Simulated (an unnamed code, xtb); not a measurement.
One start, two levels: H8O3Si3 (intended: SMILES O[Si](O)([SiH3])O[SiH3]), positions of O3 and Si6 exchanged.

```xyz
14

O      0.6210    -2.3671    -0.6930
Si     0.4402    -0.7189    -0.2491
O     -0.0818     1.8266    -1.2709
Si    -0.9262    -0.6235     1.5254
O     -0.2286     0.1392    -1.5915
Si     1.9852    -0.0939     0.1744
H     -0.2861    -2.6547    -0.9673
H      2.2908    -0.6647     0.9236
H     -2.2623    -1.0973     1.1356
H     -0.3920    -1.4825     2.5923
H     -1.0146     0.7587     2.0175
H     -0.6535     2.5758    -2.3993
H      1.3333     2.2077    -1.1405
H     -0.8254     2.1945    -0.0571
```
Charge 0, spin multiplicity 1.

With GFN2-xTB as run in xtb the first stationary point (minimum) lies 773.5 kcal/mol below the start; it rearranges (lost Si2–O3, O3–H8, O5–Si6, Si6–H12 …; formed Si2–Si6, O3–Si6, O3–H14, O5–H12 …), SMILES O[SiH2][Si](O)(O)[SiH3]; point group C1.

**Question.** What does PBE0/def2-TZVP, restricted in the unnamed code give from the same start?

**Answer.** A different structure: the first stationary point (minimum of the loosely bound pieces) lies 510.2 kcal/mol below the start; it ends as a complex of H6O2Si3 + H2O (closest contact O3···H12 1.8 Å), SMILES O.O[Si](O)=[SiH][SiH3]; point group C1.
Bond lengths (Å): O1–Si2 1.620, O1–H7 0.963, Si2–O5 1.614, Si2–Si6 2.256, O3–H13 0.967, O3–H14 0.962, Si4–Si6 2.379, Si4–H9 1.492, Si4–H10 1.491, Si4–H11 1.496, O5–H12 0.986, Si6–H8 1.513; angles (°): Si2–O1–H7 117.2, O1–Si2–O5 107.1, O1–Si2–Si6 128.7, O5–Si2–Si6 123.9, H13–O3–H14 104.9, Si6–Si4–H9 120.4, Si6–Si4–H10 107.0, Si6–Si4–H11 110.0, H9–Si4–H10 106.2, H9–Si4–H11 106.0, H10–Si4–H11 106.3, Si2–O5–H12 113.7, Si2–Si6–Si4 86.0, Si2–Si6–H8 90.2 (the first ones only); closest contact between the pieces: O3···H12 1.76. PBE0: Another start of this set ends 76.4 kcal/mol lower at this level (the intended structure, SMILES O[Si](O)([SiH3])O[SiH3]; C1).
PBE0: Distances between the pieces and their soft modes are only loosely converged. Bonds are judged by distance (1.2 times the sum of covalent radii, 1.32 for bridging hydrogen, 1.5 where pieces are held stiffly; atoms across a flat four-ring of two O, N, S or halogen bridges, and doubly bridged s-block atoms, are not joined).
